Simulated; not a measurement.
Species: Ra IV. Configuration: [Hg] 6p5.

Calculated with a radial shooting solver on a logarithmic mesh with Libxc functionals: scalar-relativistic Kohn-Sham, PBE, spin-polarised, spherical densities, point nucleus; open shells are filled with parallel spins first (spin-orbit coupling, left out, can overturn this in heavy ions).

Energy parts (eV):
total: -679536.44
kinetic: 786286.55
electron-nucleus: -1707701.70
Hartree: 253730.79
exchange-correlation: -11852.09

Orbitals (lengths in bohr, moments of r in powers of bohr; r(90%) holds 90 % of the orbital's charge):
[
 {"orbital": "1s up", "occ.": "1", "eigenvalue (eV)": "-104269.0", "<r>": "0.01455", "r(90%)": "0.0268"},
 {"orbital": "1s down", "occ.": "1", "eigenvalue (eV)": "-104269.0", "<r>": "0.01455", "r(90%)": "0.0268"},
 {"orbital": "2s up", "occ.": "1", "eigenvalue (eV)": "-19182.22", "<r>": "0.06116", "r(90%)": "0.0954"},
 {"orbital": "2s down", "occ.": "1", "eigenvalue (eV)": "-19182.21", "<r>": "0.06116", "r(90%)": "0.0954"},
 {"orbital": "2p up", "occ.": "3", "eigenvalue (eV)": "-16158.04", "<r>": "0.05640", "r(90%)": "0.0922"},
 {"orbital": "2p down", "occ.": "3", "eigenvalue (eV)": "-16158.02", "<r>": "0.05640", "r(90%)": "0.0922"},
 {"orbital": "3s up", "occ.": "1", "eigenvalue (eV)": "-4776.821", "<r>": "0.1578", "r(90%)": "0.232"},
 {"orbital": "3s down", "occ.": "1", "eigenvalue (eV)": "-4776.800", "<r>": "0.1578", "r(90%)": "0.232"},
 {"orbital": "3p up", "occ.": "3", "eigenvalue (eV)": "-3927.671", "<r>": "0.1611", "r(90%)": "0.241"},
 {"orbital": "3p down", "occ.": "3", "eigenvalue (eV)": "-3927.648", "<r>": "0.1611", "r(90%)": "0.241"},
 {"orbital": "3d up", "occ.": "5", "eigenvalue (eV)": "-3142.470", "<r>": "0.1463", "r(90%)": "0.226"},
 {"orbital": "3d down", "occ.": "5", "eigenvalue (eV)": "-3142.449", "<r>": "0.1463", "r(90%)": "0.226"},
 {"orbital": "4s up", "occ.": "1", "eigenvalue (eV)": "-1190.610", "<r>": "0.3438", "r(90%)": "0.492"},
 {"orbital": "4s down", "occ.": "1", "eigenvalue (eV)": "-1190.576", "<r>": "0.3438", "r(90%)": "0.492"},
 {"orbital": "4p up", "occ.": "3", "eigenvalue (eV)": "-912.9083", "<r>": "0.3687", "r(90%)": "0.533"},
 {"orbital": "4p down", "occ.": "3", "eigenvalue (eV)": "-912.8729", "<r>": "0.3687", "r(90%)": "0.533"},
 {"orbital": "4d up", "occ.": "5", "eigenvalue (eV)": "-617.0037", "<r>": "0.3842", "r(90%)": "0.569"},
 {"orbital": "4d down", "occ.": "5", "eigenvalue (eV)": "-616.9642", "<r>": "0.3842", "r(90%)": "0.569"},
 {"orbital": "4f up", "occ.": "7", "eigenvalue (eV)": "-297.1963", "<r>": "0.3877", "r(90%)": "0.605"},
 {"orbital": "4f down", "occ.": "7", "eigenvalue (eV)": "-297.1536", "<r>": "0.3876", "r(90%)": "0.605"},
 {"orbital": "5s up", "occ.": "1", "eigenvalue (eV)": "-267.0368", "<r>": "0.7313", "r(90%)": "1.03"},
 {"orbital": "5s down", "occ.": "1", "eigenvalue (eV)": "-266.9456", "<r>": "0.7313", "r(90%)": "1.03"},
 {"orbital": "5p up", "occ.": "3", "eigenvalue (eV)": "-184.1544", "<r>": "0.8252", "r(90%)": "1.18"},
 {"orbital": "5p down", "occ.": "3", "eigenvalue (eV)": "-184.0670", "<r>": "0.8250", "r(90%)": "1.18"},
 {"orbital": "5d up", "occ.": "5", "eigenvalue (eV)": "-93.6444", "<r>": "0.9940", "r(90%)": "1.46"},
 {"orbital": "5d down", "occ.": "5", "eigenvalue (eV)": "-93.4909", "<r>": "0.9923", "r(90%)": "1.45"},
 {"orbital": "6s up", "occ.": "1", "eigenvalue (eV)": "-58.7164", "<r>": "1.647", "r(90%)": "2.33"},
 {"orbital": "6s down", "occ.": "1", "eigenvalue (eV)": "-58.0170", "<r>": "1.643", "r(90%)": "2.33"},
 {"orbital": "6p up", "occ.": "3", "eigenvalue (eV)": "-39.4124", "<r>": "1.993", "r(90%)": "2.85"},
 {"orbital": "6p down", "occ.": "2", "eigenvalue (eV)": "-38.6245", "<r>": "1.996", "r(90%)": "2.86"}
]

The highest occupied level is 6p down at -38.625 eV. The density falls to 0.001 e/bohr^3 at r = 3.73 bohr. Spin moment in Bohr magnetons: 1.

The calculation behind this took 0.44 s of wall time on one thread (processor not recorded).
